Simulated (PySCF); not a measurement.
Method used: PySCF, delta-SCF UKS SCAN, pcX-2 on the ionised atom, pcseg-1 elsewhere, spin-free X2C. Geometries: GFN2-xTB; isolated species, one conformer each. Values against the vacuum level.

Question: Order these sites by rising C 1s binding energy.
A. C3 in `[N:1]#[C:2][CH2:3][CH2:4][C:5]#[P:6]`
B. C4 in `[CH2:1]=[CH:2]/[N:3]=[CH:4]/[S:5][CH3:6]`
C. C6 in `[CH:1]#[C:2][c:3]1[n:4][n:5][cH:6][s:7]1`
D. Carbon in `C[Si+](C)C`
E. Carbon in `O=S(=O)(Cl)C(F)(F)F`

Answer: B (291.71 eV), C (292.22 eV), A (292.55 eV), D (295.64 eV), E (299.57 eV).

From the lowest up, the atoms are bonded to: N (double bond), S and H (291.71); N (aromatic in the SMILES), S (aromatic in the SMILES) and H (292.22); 2 C and 2 H (292.55); 3 H and Si in a species of charge +1 (295.64); 3 F and S (299.57).

Question: Order these sites by rising N 1s binding energy.
A. N4 in `[CH:1]#[C:2][c:3]1[n:4][n:5][cH:6][s:7]1`
B. Nitrogen in `N#CCCC#P`
C. Nitrogen in `C=C/N=C/SC`

Answer: C (404.29 eV), B (405.18 eV), A (405.68 eV).

From the lowest up, the atoms are bonded to: C (double bond) and C (404.29); C (triple bond) (405.18); N (aromatic in the SMILES) and C (aromatic in the SMILES) (405.68).

Question: Rank by computed S 1s binding energy, lowest first.
A. Sulfur in `C=C/N=C/SC`
B. Sulfur in `C#Cc1nncs1`
C. Sulfur in `O=S(=O)(Cl)C(F)(F)F`

Answer: A (2477.24 eV), B (2478.57 eV), C (2484.65 eV).

From the lowest up, the atoms are bonded to: 2 C (2477.24); 2 C (aromatic in the SMILES) (2478.57); 2 O (double bond), Cl and C (2484.65).

1 of these hole states is spin-contaminated (⟨S²⟩ 0.93, against 0.75; counted from 0.85) and less certain.

Timing: 5 timed runs behind this (inputs of 8 to 13 atoms) took 14 to 66 s of wall time each (median 48 s), on one thread of Arm Neoverse V1 or Arm Neoverse V2 (where recorded). Some hosts were shared with other jobs, which can slow a run.
